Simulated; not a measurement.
Problem. The mean radii <r> (bohr) of the occupied orbitals of an atom or ion are listed with their occupations. Calculated with a radial shooting solver on a logarithmic mesh with Libxc functionals: non-relativistic Kohn-Sham, TPSS, spin-polarised, spherical densities, point nucleus; meta-GGA in the generalised Kohn-Sham scheme.

orbital  occ.      <r>
1s up       1  0.01591
1s down     1  0.01591
2s up       1  0.06650
2s down     1  0.06650
2p up       3  0.05606
2p down     3  0.05606
3s up       1   0.1650
3s down     1   0.1649
3p up       3   0.1563
3p down     3   0.1563
3d up       5   0.1352
3d down     5   0.1352
4s up       1   0.3475
4s down     1   0.3475
4p up       3   0.3459
4p down     3   0.3459
4d up       5   0.3397
4d down     5   0.3397
4f up       7   0.3210
4f down     7   0.3209
5s up       1   0.6592
5s down     1   0.6591
5p up       3   0.6725
5p down     2   0.6726

Name the element and its charge. Open shells, if any, are filled with parallel spins first.

Solution. Z = 95, americium, charge +28: Am28+ in [Kr] 4d10 4f14 5s2 5p5. The 1s radius gives Z: for a bare nucleus <r> = 1.5/Z, 0.01579 bohr for Z = 95, and screening makes it slightly larger (0.01591 here). The occupations add up to 67, and the charge is Z minus that.

Timing: the run behind this took 0.22 s of wall time on one thread (processor not recorded).
